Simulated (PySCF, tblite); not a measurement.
Isomers of C8H9 (doublet state). Computed values, GFN2-xTB/tblite, gas phase, harmonic and unscaled. Errors from tens to a few hundred cm⁻¹ against measured bands are possible. One conformer each. Open shells enter through the occupations alone, without spin polarisation, and single modes of such species can be off by tens of per cent.

Electronic energies: B3LYP/pcH-1 single points on the GFN2-xTB geometries (PySCF, gas phase).

```json
{"SMILES": "[H]/[C]=C\\C/C=C\\C#CC", "electronic energy, lowest = 0 (kcal/mol)": "12.3"}
{"SMILES": "[CH2]C(=C=C)CC#CC", "electronic energy, lowest = 0 (kcal/mol)": "0.6"}
{"SMILES": "C#C[C@@H]1C=C[C@H]1[CH]C", "electronic energy, lowest = 0 (kcal/mol)": "15.8"}
{"SMILES": "[CH2]C#CCC(C)=C=C", "electronic energy, lowest = 0 (kcal/mol)": "0.0"}
{"SMILES": "C=[C][C@@H]1C=C[C@H]1C=C", "electronic energy, lowest = 0 (kcal/mol)": "14.7"}
{"SMILES": "[CH2]CCC#CC#CC", "electronic energy, lowest = 0 (kcal/mol)": "6.6"}
```

Problem. How do GFN2-xTB zero-point energies change the relative energies?

Solution. 
```csv
SMILES,ZPE (kcal/mol),of it from modes above 1550 cm⁻¹,electronic (kcal/mol),"with ZPE, lowest = 0 (kcal/mol)",lowest mode (cm⁻¹),rings
[CH2]C#CCC(C)=C=C,83.2,45.1,0.0,0.0,31,0
[CH2]C(=C=C)CC#CC,83.5,45.1,0.6,0.9,14,0
[CH2]CCC#CC#CC,83.6,45.4,6.6,6.9,8,0
[H]/[C]=C\C/C=C\C#CC,83.9,47.2,12.3,13.0,15i,0
C=[C][C@@H]1C=C[C@H]1C=C,84.4,46.4,14.7,15.9,68,1
C#C[C@@H]1C=C[C@H]1[CH]C,84.4,44.9,15.8,17.0,49,1
```

The zero-point energies span 1.2 kcal/mol, from `[CH2]C#CCC(C)=C=C` to `C#C[C@@H]1C=C[C@H]1[CH]C`. Slightly imaginary modes are left out of the zero-point energy: `[H]/[C]=C\C/C=C\C#CC` 14.5i cm⁻¹. The order is unchanged.

Problem. And how do the electronic energies of GFN2-xTB itself compare?

Solution. `[CH2]C#CCC(C)=C=C` 2.6; `[CH2]C(=C=C)CC#CC` 0.0; `[CH2]CCC#CC#CC` 9.6; `[H]/[C]=C\C/C=C\C#CC` 16.1; `C=[C][C@@H]1C=C[C@H]1C=C` 11.8; `C#C[C@@H]1C=C[C@H]1[CH]C` 6.4 kcal/mol, lowest = 0. Against the energies above, taken from the same isomer `[CH2]C#CCC(C)=C=C`, the largest difference is 12.0 kcal/mol.

Problem. What do entropy and thermal enthalpy add at 298.15 K and 1 bar (rigid rotor, harmonic oscillator, one conformer each)?

Solution. 
```csv
SMILES,point group,symmetry number,S (cal/(mol K)),H − H(0) (kcal/mol),ZPE + H − H(0) − TS (kcal/mol)
[CH2]C#CCC(C)=C=C,C1,1,102.5,7.21,59.9
C=[C][C@@H]1C=C[C@H]1C=C,C1,1,92.3,6.06,63.0
C#C[C@@H]1C=C[C@H]1[CH]C,C1,1,95.7,6.37,62.3
```

S holds R ln(2S + 1) for the spin.

Not tabulated: `[CH2]C(=C=C)CC#CC` (lowest mode only 14 cm⁻¹); `[CH2]CCC#CC#CC` (lowest mode only 8 cm⁻¹); `[H]/[C]=C\C/C=C\C#CC` (lowest mode only 14i cm⁻¹).

Wall-clock times with 17 atoms in the input: PySCF (6 runs), 64 s to 2.8 min each. They ran on one thread of various AMD EPYC and Arm Neoverse processors. The hosts were shared with other jobs, which can slow a run.
